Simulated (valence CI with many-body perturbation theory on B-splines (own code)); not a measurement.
Values are calculated unless marked as measured or tabulated.
# From CI to CI+MBPT in Md85+

Method: valence CI with perturbative core correlation (CI+MBPT): six valence electrons over a frozen Dirac-Fock core [Ne], a basis of 9 s, 9 p, 8 d, 6 f, 3 g, 1 h functions for each j, with the one-electron correlation potential Σ1 (screened to all orders), the two-electron term Σ2, the three-electron term Σ3, Breit, model QED; selected single and double excitations, second order for the rest, scaled by the run's own slope (own B-spline code, finite nucleus).

The last digits are not significant, and no measured levels were compared; by estimate large intervals hold to a few tenths of a per cent, small ones and those within an open d or f shell to about a per cent. Among the levels kept, up to 1400 cm⁻¹ of a level comes from second order outside the variational space, and about a tenth of that is noise between levels of different J, which matters for small intervals.

Each rung adds one term. CI alone is the Dirac-Coulomb CI over the frozen core; QED comes last and gives the full result, which names the levels. Energies are above (3s^2 3p1/2^2 3p3/2^2) J=2 on the same rung, in Ry.

Levels are named by their leading jj configuration (3d3/2^4 stands for four electrons in 3d with j = 3/2), which in mixed levels can hold well under half, so a name can repeat and another be missing. Letters in brackets count levels of one name in rising energy.

| Level | CI alone | Σ1 | Σ2 | Σ3 | Breit | QED | Full |
| --- | --- | --- | --- | --- | --- | --- | --- |
| (3s^2 3p1/2^2 3p3/2^2) J=0 | 2.08 | 0.000 | -0.003 | -0.004 | +0.119 | -0.001 | 2.20 |
| (3s^2 3p1/2^2 3p3/2 3d3/2) J=2 | 26.35 | -0.026 | -0.034 | -0.029 | -0.016 | -0.282 | 25.97 |
| (3s^2 3p1/2^2 3p3/2 3d3/2) J=3 | 27.43 | -0.026 | -0.035 | -0.033 | -0.119 | -0.282 | 26.94 |
| (3s^2 3p1/2^2 3p3/2 3d3/2) J=1 | 27.35 | -0.026 | -0.038 | -0.032 | +0.014 | -0.283 | 26.98 |
| (3s^2 3p1/2^2 3p3/2 3d3/2) J=0 | 27.25 | -0.026 | -0.031 | -0.029 | +0.138 | -0.283 | 27.02 |
| (3s^2 3p1/2^2 3p3/2 3d5/2) J=4 | 51.95 | -0.001 | -0.027 | -0.034 | -0.612 | -0.225 | 51.05 |
| (3s^2 3p1/2^2 3p3/2 3d5/2) J=2 | 52.91 | -0.001 | -0.043 | -0.040 | -0.521 | -0.226 | 52.08 |
| (3s^2 3p1/2^2 3d3/2^2) J=2 | 53.85 | -0.053 | -0.067 | -0.063 | -0.024 | -0.565 | 53.08 |
| (3s^2 3p1/2^2 3p3/2 3d5/2) J=3 | 54.84 | -0.001 | -0.060 | -0.054 | -0.571 | -0.226 | 53.93 |
| (3s^2 3p1/2^2 3p3/2 3d5/2) J=1 | 56.01 | -0.001 | -0.051 | -0.057 | -0.412 | -0.226 | 55.26 |
| (3s^2 3p1/2^2 3d3/2^2) J=0 | 56.51 | -0.052 | -0.063 | -0.069 | +0.194 | -0.564 | 55.95 |
| (3s^2 3p1/2^2 3d3/2 3d5/2) J=3 | 80.08 | -0.028 | -0.079 | -0.073 | -0.566 | -0.509 | 78.83 |
| (3s^2 3p1/2^2 3d3/2 3d5/2) J=2 | 81.23 | -0.028 | -0.079 | -0.076 | -0.530 | -0.509 | 80.01 |
| (3s^2 3p1/2^2 3d3/2 3d5/2) J=4 | 81.83 | -0.028 | -0.076 | -0.079 | -0.746 | -0.509 | 80.40 |
| (3s^2 3p1/2^2 3d3/2 3d5/2) J=1 | 81.73 | -0.028 | -0.081 | -0.076 | -0.341 | -0.509 | 80.69 |
| (3s^2 3p1/2^2 3d5/2^2) J=4 | 107.24 | -0.003 | -0.089 | -0.086 | -1.148 | -0.452 | 105.47 |
| (3s^2 3p1/2^2 3d5/2^2) J=2 | 108.19 | -0.003 | -0.089 | -0.087 | -0.975 | -0.452 | 106.58 |
| (3s^2 3p1/2^2 3d5/2^2) J=0 | 110.77 | -0.003 | -0.077 | -0.089 | -0.736 | -0.452 | 109.41 |
| (3s^2 3p1/2 3p3/2^3) J=1 | 123.52 | +0.037 | +0.038 | -0.006 | -1.293 | +0.021 | 122.32 |
| (3s^2 3p1/2 3p3/2^3) J=2 | 124.54 | +0.037 | +0.033 | -0.008 | -1.391 | +0.021 | 123.23 |
| (3s 3p1/2^2 3p3/2^3) J=2 | 146.33 | +0.008 | +0.011 | +0.008 | -0.602 | -0.821 | 144.93 |
| (3s^2 3p1/2 3p3/2^2 3d3/2) J=1 [a] | 147.65 | +0.009 | +0.008 | -0.010 | -1.048 | -0.429 | 146.18 |
| (3s^2 3p1/2 3p3/2^2 3d3/2) J=2 [a] | 148.80 | +0.010 | +0.005 | -0.026 | -1.404 | -0.285 | 147.10 |
| (3s^2 3p1/2 3p3/2^2 3d3/2) J=0 | 148.93 | +0.010 | +0.008 | -0.027 | -1.381 | -0.263 | 147.27 |
| (3s^2 3p1/2 3p3/2^2 3d3/2) J=3 [a] | 149.71 | +0.010 | +0.004 | -0.030 | -1.566 | -0.260 | 147.87 |
| (3s^2 3p1/2 3p3/2^2 3d3/2) J=1 [b] | 149.55 | +0.009 | -0.007 | -0.019 | -1.064 | -0.502 | 147.97 |
| (3s^2 3p1/2 3p3/2^2 3d3/2) J=4 | 150.48 | +0.010 | +0.009 | -0.034 | -1.704 | -0.261 | 148.50 |
| (3s^2 3p1/2 3p3/2^2 3d3/2) J=2 [b] | 151.94 | +0.010 | -0.003 | -0.035 | -1.417 | -0.272 | 150.22 |
| (3s^2 3p1/2 3p3/2^2 3d3/2) J=3 [b] | 153.67 | +0.010 | -0.033 | -0.045 | -1.498 | -0.262 | 151.84 |
| (3s^2 3p1/2 3p3/2^2 3d3/2) J=2 [c] | 154.76 | +0.010 | -0.051 | -0.042 | -1.271 | -0.363 | 153.04 |
| (3s^2 3p1/2 3p3/2^2 3d3/2) J=1 [c] | 155.46 | +0.010 | -0.043 | -0.043 | -1.257 | -0.315 | 153.82 |

The middle columns are the shifts that each term adds.

How does the ionisation energy move along the ladder, and which term matters most?

CI alone 12524, + Σ1 12525, + Σ2 12526, + Σ3 12525, + Breit 12511, + QED 12507 eV. The largest step is Breit, -14 eV. NIST lists 12500 ± 220 eV (theoretical).

Cost: the calculation behind this took 7.6 min of wall time on one thread of Intel Xeon at 2.3 GHz. The host was shared, so the time is rough.
